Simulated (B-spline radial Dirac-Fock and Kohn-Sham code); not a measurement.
Level of theory: Dirac-Fock energy differences between relaxed states, corrected for Breit and QED terms; a radial B-spline solver. Free neutral atoms.

Problem. Order these X-ray lines by photon energy, lowest first.
A. Ta Lβ6
B. Pr Lβ7
C. No Mγ
D. Cs Lη
E. Lu Lγ4
F. La Lβ7

Solution. D (4140.1 eV), C (4637.2 eV), F (5449.5 eV), B (5920.3 eV), A (9308.7 eV), E (10850.4 eV).

Values without a named source are computed, but for edge energies of neutral atoms, which are taken from tables.
